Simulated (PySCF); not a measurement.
**Electron correlation in Rf(91+) (rutherfordium, charge +91)**

[Ne] 3s2 3p1, 2P determinant. Calculation: PySCF 2.14, in an uncontracted even-tempered set (16 s from 36 bohr⁻², ratio 2.5; 10 p from 47 bohr⁻², ratio 2.5; 4 d from 180 bohr⁻², ratio 2.7; 4 f from 260 bohr⁻², ratio 2.7); no relativity, point nucleus. Frozen: 1s2; 11 electrons correlated; the 17 highest virtual orbitals of each spin left out.

MP2 pair energies summed by pair of shells (mhartree):

```csv
pair,energy,share (%)
2p-2p,-204.22,36.1
3s-3s,-158.67,28.1
2s-2p,-57.15,10.1
2p-3s,-50.24,8.9
3s-3p,-45.78,8.1
2p-3p,-24.42,4.3
2s-2s,-10.70,1.9
2s-3s,-9.05,1.6
2s-3p,-4.99,0.9
```

Total MP2 correlation energy: -565.23 mhartree.

At this charge a non-relativistic calculation is a model, useful for the Z dependence of the correlation energy.
